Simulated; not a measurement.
Reactions of C4H7FO (`C=CCOCF`).

Program: an electronic-structure code. Geometries: PBE0-D4/def2-TZVP. ΔE: electronic, gas phase. CCSD(T)/CBS is the MP2 limit (def2-TZVPP, def2-QZVPP) plus CCSD(T) − MP2 in def2-TZVPP, frozen cores. This one scheme is used for every species. No spin–orbit coupling; open shells (•) take unrestricted orbitals. One conformer a species, not always the lowest.

Q: Order these by ΔE at CCSD(T)/CBS, lowest first. (Best estimate.)
A. `C=CCOCF` + `C[SiH2]N` → `C=CN[SiH2]C` + `COCF`
B. `C=CCOCF` → `[CH2]F`• + `C=CC[O]`•
C. `C=CCOCF` → `FC1CCOC1`

A: C (-62.2 kJ/mol), A (+12.6 kJ/mol), B (+422.3 kJ/mol).

Largest T1 diagnostic: 0.020, for `C=CC[O]`•.

Wall times of runs on species here: PBE0-D4/def2-TZVP vibrational analysis (5 runs), 8 s to 4.8 min each. They ran on 2 to 4 threads of AMD EPYC 7R43 or Arm Neoverse V1 (where recorded). Some shared hosts; development build.
